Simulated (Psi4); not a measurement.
H4Al2F4N2, singlet, at a GFN2-xTB geometry (such geometries of metal compounds can be far from the true shape); Psi4 with WB97X/STO-3G.

Here is a job for Psi4.
```
memory 2 GB

molecule mol {
0 1
  Al    1.339603   -0.037544   -0.022902
  Al   -1.339603    0.037544    0.022902
  N     0.038978    1.403019   -0.020033
  H     0.041657    2.001721   -0.844829
  H     0.070192    2.024234    0.787344
  F     2.126853   -0.038813    1.419935
  F     2.075949   -0.078974   -1.491787
  N    -0.038978   -1.403019    0.020033
  H    -0.070192   -2.024234   -0.787344
  H    -0.041657   -2.001721    0.844829
  F    -2.075949    0.078974    1.491787
  F    -2.126853    0.038813   -1.419935
}

set basis sto-3g
set reference rks
set scf_type pk
set puream true
set d_convergence 1e-8
set dft_radial_points 99
set dft_spherical_points 590

energy('wb97x')
print_variables()
```

Problem. What does Psi4 print? Leave out banner, timings and long lists.

Solution. 
```
   => Loading Basis Set <=

    Name: STO-3G
    Role: ORBITAL
    Keyword: BASIS

         ---------------------------------------------------------
                                   SCF
               by Justin Turney, Rob Parrish, Andy Simmonett
                          and Daniel G. A. Smith
                              RKS Reference
         ---------------------------------------------------------

  ==> Geometry <==

    Molecular point group: ci
    Full point group: Ci

    Geometry (in Angstrom), charge = 0, multiplicity = 1:

       Center              X                  Y                   Z               Mass
    ------------   -----------------  -----------------  -----------------  -----------------
         AL           1.339603000000    -0.037544000000    -0.022902000000    26.981538530000
         AL          -1.339603000000     0.037544000000     0.022902000000    26.981538530000
         N            0.038978000000     1.403019000000    -0.020033000000    14.003074004430
         H            0.041657000000     2.001721000000    -0.844829000000     1.007825032230
         H            0.070192000000     2.024234000000     0.787344000000     1.007825032230
         F            2.126853000000    -0.038813000000     1.419935000000    18.998403162730
         F            2.075949000000    -0.078974000000    -1.491787000000    18.998403162730
         N           -0.038978000000    -1.403019000000     0.020033000000    14.003074004430
         H           -0.070192000000    -2.024234000000    -0.787344000000     1.007825032230
         H           -0.041657000000    -2.001721000000     0.844829000000     1.007825032230
         F           -2.075949000000     0.078974000000     1.491787000000    18.998403162730
         F           -2.126853000000     0.038813000000    -1.419935000000    18.998403162730

  Running in ci symmetry.

  Rotational constants: A =      0.07162  B =      0.03342  C =      0.02825 [cm^-1]
  Rotational constants: A =   2147.16109  B =   1001.90561  C =    846.92717 [MHz]
  Nuclear repulsion =  581.328269316695810

  Charge       = 0
  Multiplicity = 1
  Electrons    = 80
  Nalpha       = 40
  Nbeta        = 40

  ==> Algorithm <==

  SCF Algorithm Type is PK.
  DIIS enabled.
  MOM disabled.
  Fractional occupation disabled.
  Guess Type is SAD.
  Energy threshold   = 1.00e-06
  Density threshold  = 1.00e-08
  Integral threshold = 1.00e-12

  ==> Primary Basis <==

  Basis Set: STO-3G
    Blend: STO-3G
[...]
   @RKS iter   5:  -983.32200132720936   -1.00661e-04   2.58260e-05 DIIS
   @RKS iter   6:  -983.32200275700131   -1.42979e-06   4.73108e-06 DIIS
   @RKS iter   7:  -983.32200281224755   -5.52462e-08   5.53067e-07 DIIS
   @RKS iter   8:  -983.32200281288021   -6.32667e-10   8.20577e-08 DIIS
   @RKS iter   9:  -983.32200281289386   -1.36424e-11   1.15419e-08 DIIS
   @RKS iter  10:  -983.32200281289317    6.82121e-13   1.55495e-09 DIIS
  Energy and wave function converged.

  ==> Post-Iterations <==

   Electrons on quadrature grid:
      Ntotal   =   80.0000031496 ; deviation = 3.150e-06

    Orbital Energies [Eh]
    ---------------------

    Doubly Occupied:

[...]
      20Au    -0.222813

    Virtual:

[...]
    Final Occupation by Irrep:
             Ag    Au
    DOCC [    20,   20 ]
    NA   [    20,   20 ]
    NB   [    20,   20 ]

  @RKS Final Energy:  -983.32200281289317

   => Energetics <=

    Nuclear Repulsion Energy =            581.3282693166958097
    One-Electron Energy =               -2538.7907713753020289
    Two-Electron Energy =                1044.2774333079698863
    DFT Exchange-Correlation Energy =     -70.1369340622568842
    Empirical Dispersion Energy =           0.0000000000000000
    VV10 Nonlocal Energy =                  0.0000000000000000
    Total Energy =                       -983.3220028128932881

Computation Completed

Properties will be evaluated at   0.000000,   0.000000,   0.000000 [a0]

Properties computed using the SCF density matrix

 Multipole Moments:

 ------------------------------------------------------------------------------------
     Multipole            Electronic (a.u.)      Nuclear  (a.u.)        Total (a.u.)
 ------------------------------------------------------------------------------------

 L = 1.  Multiply by 2.5417464519 to convert [e a0] to [Debye]
 Dipole X            :          0.0000000           -0.0000000           -0.0000000
 Dipole Y            :          0.0000000            0.0000000            0.0000000
 Dipole Z            :          0.0000000            0.0000000            0.0000000
 Magnitude           :                                                    0.0000000

 ------------------------------------------------------------------------------------

  Variable Map:
  ----------------------------------------------------------------------------
[...]
  Array Variable Map:
  ----------------------------------------------------------------------------
[...]
[...]
```
